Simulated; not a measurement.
`Cc1ccncc1C` + `O[SiH2][SiH2]Cl` → `CO[SiH2][SiH2]Cl` + `Cc1cccnc1`  (substitution at a C–C bond)

Isolated molecules relaxed with PBE0-D4/def2-TZVP; ΔE leaves out vibrations. CBS: MP2 limit from def2 TZ/QZ plus the TZ coupled-cluster correction, frozen cores. DFT in def2-TZVPP. B3LYP here is the variant with VWN-RPA as its local correlation; programs differ in this. HSE06 is defined as in plane-wave codes. One conformer a species, not always the lowest.

| level | ΔE (kJ/mol) | difference from CCSD(T)/CBS |
| --- | --- | --- |
| LDA (SPW92) | 77.9 | 8.0 |
| PBE-D4 | 69.8 | -0.1 |
| revPBE-D4 | 70.7 | 0.8 |
| BLYP-D4 | 62.0 | -7.9 |
| r2SCAN-D4 | 70.1 | 0.2 |
| B97M-V | 69.5 | -0.4 |
| PBE0-D4 | 70.2 | 0.3 |
| B3LYP-D4 | 62.7 | -7.2 |
| r2SCANh-D4 | 70.3 | 0.4 |
| r2SCAN0-D4 | 70.5 | 0.6 |
| BHLYP-D4 | 61.5 | -8.4 |
| CAM-B3LYP-D4 | 62.4 | -7.5 |
| ωB97X-V | 64.3 | -5.6 |
| B2PLYP | 62.5 | -7.4 |
| PBE-QIDH | 71.0 | 1.1 |
| PBE | 65.7 | -4.2 |
| revPBE | 60.4 | -9.5 |
| BLYP | 53.7 | -16.2 |
| r2SCAN | 68.9 | -1.0 |
| PBE0 | 66.6 | -3.3 |
| r2SCANh | 69.0 | -0.9 |
| r2SCAN0 | 69.1 | -0.8 |
| HSE06 | 66.6 | -3.3 |
| BHLYP | 57.1 | -12.8 |
| CAM-B3LYP | 58.8 | -11.1 |
| LC-ωPBE | 66.3 | -3.6 |
| RPA@PBE/def2-TZVPP | 60.0 | -9.9 |
| HF/def2-SVP | 43.1 | -26.8 |
| MP2/def2-SVP | 68.3 | -1.6 |
| CCSD/def2-SVP | 58.2 | -11.7 |
| CCSD(T)/def2-SVP | 60.2 | -9.7 |
| HF/def2-TZVPP | 48.0 | -21.9 |
| MP2/def2-TZVPP | 75.0 | 5.1 |
| SCS-MP2/def2-TZVPP | 66.6 | -3.3 |
| CCSD/def2-TZVPP | 64.7 | -5.2 |
| CCSD(T)/def2-TZVPP | 67.3 | -2.6 |
| HF/def2-QZVPP | 47.7 | -22.2 |
| SCS-MP2/def2-QZVPP | 68.1 | -1.8 |
| HF/CBS(def2) | 47.6 | -22.3 |
| MP2/CBS(def2) | 77.6 | 7.7 |
| CCSD(T)/CBS | 69.9 | 0 |

Largest T1 diagnostic among the species: 0.011.

From BLYP to BHLYP (50 % exact exchange), in def2-TZVPP and without D4, ΔE moves by +3.3 kJ/mol. Leaving LDA and LC-ωPBE aside and taking each functional with its dispersion term where it has one, the values spread over 9.5 kJ/mol, from BHLYP-D4 to PBE-QIDH. LDA lies +12.1 kJ/mol from PBE without D4. The D4 term adds +6.3 kJ/mol with B3LYP and +3.6 kJ/mol with PBE0; it sums over pairs of atoms, weighted by their polarisabilities, and B3LYP, whose exchange is more repulsive, gets the larger term.

CCSD(T)/CBS has its own doubt, a few kJ/mol and more with outer-core shells, so smaller differences from it don't rank the levels.

Wall-clock times of runs on species here (9 to 17 atoms): revPBE-D4/def2-TZVPP single point (4 runs), 2.1 to 15 s each on 2 to 4 threads, plus one NVIDIA H100 GPU for 2 of the runs; r2SCAN-D4/def2-TZVPP single point (4 runs), 4 to 19 s each on 2 to 4 threads, plus one NVIDIA H100 GPU for 2 of the runs; wB97X-V/def2-TZVPP single point (4 runs), 7 to 12 s each on 2 to 4 threads, plus one NVIDIA H100 GPU for 2 of the runs; PBE0-D4/def2-TZVP vibrational analysis (3 runs), 93 s to 3.2 min each on 2 to 4 threads, plus one NVIDIA H100 GPU for one of the runs. They ran on AMD EPYC 7R13 or Arm Neoverse V1 (where recorded). Some hosts and some GPUs were shared with other jobs. The program was a development build.
